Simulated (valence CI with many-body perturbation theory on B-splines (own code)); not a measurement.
## Sensitivity of CI+MBPT for Au72+

Calculated by relativistic CI+MBPT: five valence electrons over a frozen Dirac-Fock core [He], a basis of 6 s, 6 p, 5 d, 3 f, 1 g functions for each j, with the one-electron correlation potential Σ1 (screened to all orders), the two-electron term Σ2, the three-electron term Σ3, Breit, model QED; selected single and double excitations, second order for the rest, scaled by the run's own slope (own B-spline code, finite nucleus).

No measured spectrum was set against this ion. As an estimate, large intervals hold to a few tenths of a per cent, small ones and those within an open d or f shell to about a per cent. Among the levels kept, up to 1800 cm⁻¹ of a level comes from second order outside the variational space, and about a tenth of that is noise between levels of different J, which matters for small intervals.

The reference run has the lowest level (2s^2 2p1/2^2 2p3/2) J=3/2 and an ionisation energy of 19154.9 eV. Its largest variational space holds 10000 state functions.

Levels are named by their leading jj configuration (3d3/2^4 stands for four electrons in 3d with j = 3/2), which in mixed levels can hold well under half, so a name can repeat and another be missing. Letters in brackets count levels of one name in rising energy.

Changed runs:
A. highest l in the core sums 6 → 5
B. size limit of the variational space 10000 → 1500; second order for the rest on → off; logarithmic knot step 0.27 → 0.4
C. orbitals per symmetry with explicit Σ2 and valence Breit (the others get mean screening factors) 5 → 2
D. size limit of the variational space 10000 → 100; second order for the rest on → off (bad on purpose)

Excitation energies of the reference run in Ry, and shifts in cm⁻¹:

```tsv
Level	Reference	A	B	C	D
(2s^2 2p1/2 2p3/2^2) J=3/2	138.73	+1.5	+5300	-1402	+709
(2s^2 2p1/2 2p3/2^2) J=5/2	140.42	+1.5	+877	-1568	-1103
(2s^2 2p1/2 2p3/2^2) J=1/2	144.76	+1.5	-1073	-77	+1639
(2s 2p1/2^2 2p3/2^2) J=5/2	167.04	-2.2	+2802	-479	+3603
(2s 2p1/2^2 2p3/2^2) J=1/2	175.61	-2.3	+824	+1484	+9342
(2s 2p1/2^2 2p3/2^2) J=3/2	175.69	-2.3	+7581	+355	+9144
(2s^2 2p3/2^3) J=3/2	283.84	+2.9	+1972	-1446	+1767
(2s 2p1/2 2p3/2^3) J=3/2 [a]	308.03	-0.8	+1921	-759	+3009
(2s 2p1/2 2p3/2^3) J=5/2	311.16	-0.8	+4195	-1247	+3745
(2s 2p1/2 2p3/2^3) J=1/2	316.59	-0.8	+543	-489	+4158
(2s 2p1/2 2p3/2^3) J=3/2 [b]	317.11	-0.8	+4204	-646	+9209
(2p1/2^2 2p3/2^3) J=3/2	348.34	-4.5	+4095	+1582	+20132
Ionisation energy (eV)	19154.9	+0.0003	-1.2	-0.26	-2.0
```

Timing: 5 timed runs behind this took 2.4 to 12 s of wall time each (median 11 s), on one thread of Arm Neoverse V1. The hosts were shared with other jobs, which can slow a run.
